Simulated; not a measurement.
Isolated molecules relaxed with PBE0-D4/def2-TZVP; ΔE leaves out vibrations. CBS: MP2 limit from def2 TZ/QZ plus the TZ coupled-cluster correction, frozen cores. DFT in def2-TZVPP. HSE06 is defined as in plane-wave codes. For Ga, Se outer-core shells are correlated without core-valence functions, which leaves a few kJ/mol of doubt a bond. Scalar relativity is left out up to krypton. Each species was taken in one conformer, which may not be the lowest.

Consider the redistribution: `[CH3][GaH][Se]C` + `FB(F)Cl` → `[CH3][GaH][Cl]` + `C[Se]B(F)F`.

| level | ΔE (kcal/mol) | difference from CCSD(T)/CBS |
| --- | --- | --- |
| r2SCANh-D4 | -1.1 | -0.3 |
| HSE06-D4 | -0.7 | 0.1 |
| ωB97M-V | -1.2 | -0.4 |
| PBE-QIDH | -1.0 | -0.2 |
| BLYP | -1.7 | -0.9 |
| r2SCAN | -1.3 | -0.5 |
| PBE0 | -1.2 | -0.4 |
| HSE06 | -1.2 | -0.4 |
| CAM-B3LYP | -2.0 | -1.2 |
| HF/def2-SVP | -2.5 | -1.7 |
| MP2/def2-SVP | 1.0 | 1.8 |
| HF/def2-TZVPP | -2.7 | -1.9 |
| CCSD(T)/def2-TZVPP | -0.6 | 0.2 |
| MP2/def2-QZVPP | -0.5 | 0.3 |
| SCS-MP2/def2-QZVPP | -1.1 | -0.3 |
| HF/CBS(def2) | -2.8 | -2.0 |
| CCSD(T)/CBS | -0.8 | 0 |

Largest T1 diagnostic among the species: 0.012.

The D4 term adds +0.9 kcal/mol with B3LYP and +0.5 kcal/mol with PBE0; it sums over pairs of atoms, weighted by their polarisabilities, and B3LYP, whose exchange is more repulsive, gets the larger term. In def2-TZVPP, CCSD(T) changes the Hartree–Fock value by +2.1 kcal/mol (the triples alone add +0.3 kcal/mol) and MP2 changes it by +2.4 kcal/mol. At CCSD(T), def2-SVP lies +1.3 kcal/mol from the extrapolated value and def2-TZVPP +0.2 kcal/mol.

B3LYP here is the variant with VWN-RPA as its local correlation; programs differ in this.

CCSD(T)/CBS has its own doubt, a few kJ/mol and more with outer-core shells, so smaller differences from it don't rank the levels.

Wall-clock times of runs on species here (4 to 11 atoms): PBE0-D4/def2-TZVPP single point (4 runs), 1.2 to 4.3 s each; r2SCANh-D4/def2-TZVPP single point (4 runs), 2.4 to 7.5 s each; B97M-V/def2-TZVPP single point (4 runs), 3.8 to 14 s each; MP2/def2-QZVPP single point (4 runs), 4.9 to 33 s each; PBE0-D4/def2-TZVP relaxation (4 runs), 7.5 to 27 s each; PBE0-D4/def2-TZVP vibrational analysis (4 runs), 17 s to 3.6 min each. They ran on 2 to 4 threads of Arm Neoverse V1 or Arm Neoverse V2 (where recorded). Some hosts were shared with other jobs. The program was a development build.
